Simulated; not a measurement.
A set of 12 reactions (group exchange), with CCSD(T)/CBS values in kJ/mol:

| reaction | ΔE |
| --- | --- |
| `O[SiH](S)[SiH2][SiH3]` + `[InH3]` → `[SiH3][SiH2][InH2]` + `O[SiH2]S` | -43.7 |
| `C[SiH](Cl)I` + `C=CCN` → `C[SiH](N)Cl` + `C=CCI` | -20.5 |
| `C[Se][Se][SiH3]` + `B1CO1` → `C[Se]B1CO1` + `[SiH3][SeH]` | -44.6 |
| `[CH3][GeH]([F])[SH]` + `FC(F)CBr` → `[CH3][GeH2][SH]` + `FC(F)(F)CBr` | 100.3 |
| `[OH][GeH2][CH2][SiH](O)Cl` + GeH₄ → `[OH][GeH2][GeH3]` + `C[SiH](O)Cl` | -9.8 |
| `CC(=S)[SiH2]O` + `[F][GeH3]` → `O[SiH2][GeH2][F]` + `CC=S` | 3.1 |
| `CSB(C)N` + `BC([SiH3])Cl` → `CBC([SiH3])Cl` + `CB(N)S` | -64.5 |
| `CBBF` + `CCF` → `CC(F)BF` + `BC` | -18.5 |
| `NB(O[SiH3])O[SiH3]` + `C=C[SiH](O)O` → `O[SiH](O)/C=C/[SiH3]` + `NB(O)O[SiH3]` | 94.5 |
| `[BH2][InH][F]` + `FC(F)[O][ZnH]` → `[BH2][InH][O][ZnH]` + `FC(F)F` | 62.8 |
| `O[SiH](O)F` + `CBOC=O` → `CBO[SiH](O)F` + `O=CO` | -26.1 |
| `CCOB(C)F` + `OCO[SiH3]` → `C[SiH2]OCO` + `CCOBF` | -5.2 |

Isolated molecules relaxed with PBE0-D4/def2-TZVP; ΔE leaves out vibrations. CCSD(T)/CBS adds triple-zeta CCSD(T) − MP2 to the extrapolated MP2 energy (def2 sets, frozen cores). This one scheme is used for every species. DFT in def2-TZVPP. B3LYP here is the variant with VWN-RPA as its local correlation; programs differ in this. def2 core potentials past Kr. For Br, Ge, I, In, Se outer-core shells are correlated without core-valence functions, which leaves a few kJ/mol of doubt a bond. Scalar relativity is left out up to krypton. Each species was taken in one conformer, which may not be the lowest.

(1) Give the mean, mean absolute and largest difference (level minus CCSD(T)/CBS, kJ/mol) for: PBE-D4, r2SCAN-D4, PBE0-D4, B3LYP-D4, PBE, PBE0, B3LYP, HF/def2-TZVPP, MP2/def2-TZVPP, SCS-MP2/def2-TZVPP, CCSD/def2-TZVPP, CCSD(T)/def2-TZVPP, MP2/CBS(def2), CCSD/CBS(def2). (Estimate.)

The largest T1 diagnostic in the set is 0.018, for `[BH2][InH][O][ZnH]` (customary mark 0.02).

CCSD(T)/CBS is a level of theory with its own doubt, and the functionals carry their triple-zeta basis error, so these figures describe this set and don't rank the functionals.

## Answers

(1) The program gave:
```tsv
level	mean	mean absolute	largest
PBE-D4	-1.1	5.8	-12.8
r2SCAN-D4	-1.3	3.5	-8.0
PBE0-D4	-0.5	5.4	-10.2
B3LYP-D4	1.3	4.0	10.2
PBE	-2.7	6.3	-15.9
PBE0	-1.9	6.2	-12.3
B3LYP	-1.3	4.2	-15.9
HF/def2-TZVPP	1.8	6.2	22.2
MP2/def2-TZVPP	-1.2	3.6	-8.7
SCS-MP2/def2-TZVPP	-0.3	2.8	5.2
CCSD/def2-TZVPP	-0.9	2.1	-8.6
CCSD(T)/def2-TZVPP	-1.1	2.1	-7.7
MP2/CBS(def2)	-0.1	3.1	-7.9
CCSD/CBS(def2)	0.2	1.6	4.3
```

Wall times of runs on species here (4 to 14 atoms): PBE-D4/def2-TZVPP single point (48 runs), 0.65 to 63 s each on 2 to 4 threads, plus one NVIDIA H100 GPU for 4 of the runs; B3LYP-D4/def2-TZVPP single point (48 runs), 0.85 to 23 s each on 2 to 4 threads, plus one NVIDIA H100 GPU for 4 of the runs; PBE0-D4/def2-TZVP relaxation (48 runs), 2.5 s to 3 min each on 2 to 4 threads, plus one NVIDIA H100 GPU for 7 of the runs; PBE0-D4/def2-TZVP vibrational analysis (35 runs), 11 s to 4.4 min each on 2 to 4 threads, plus one NVIDIA H100 GPU for 2 of the runs. They ran on various AMD EPYC, Arm Neoverse and Intel Xeon processors (where recorded). Some hosts and some GPUs were shared, and the program was a development build.
